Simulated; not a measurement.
The numbers below are computed, except where a source is named.
Question: Valence configurations of the berkelium ion Bk+ (all share [Rn]). Level of theory: scalar-relativistic Kohn-Sham, PBE, spin-polarised, spherical densities, point nucleus; open shells are filled with parallel spins first (spin-orbit coupling, left out, can overturn this in heavy ions) (a radial shooting solver on a logarithmic mesh with Libxc functionals). Order these by energy: 5f9 6d1; 5f8 7p2; 5f8 7s2; 5f8 7s0.5 7p1.5; 5f7 7s1.5 7p1.5; 5f8.5 6d0.5 7s0.5 7p0.5; 5f9 7s1; 5f9 7s0.5 7p0.5; 5f8.5 7s1 7p0.5; 5f9 7p1.

Answer: From the lowest, in eV above it: 5f9 7s1 0.000; 5f8 7s2 1.316; 5f8.5 7s1 7p0.5 2.057; 5f9 7s0.5 7p0.5 2.149; 5f9 6d1 2.693; 5f8.5 6d0.5 7s0.5 7p0.5 3.190; 5f9 7p1 4.304; 5f8 7s0.5 7p1.5 7.807; 5f8 7p2 10.342; 5f7 7s1.5 7p1.5 13.427. NIST lists [Rn] 5f9 7s1 as the ground configuration; this level of theory agrees among the configurations tried. The energies are those of spherical high-spin densities, not of single terms.

Time and hardware: 10 timed runs behind this needed 0.33 to 0.44 s of wall time each (median 0.36 s), on one thread (processor not recorded).
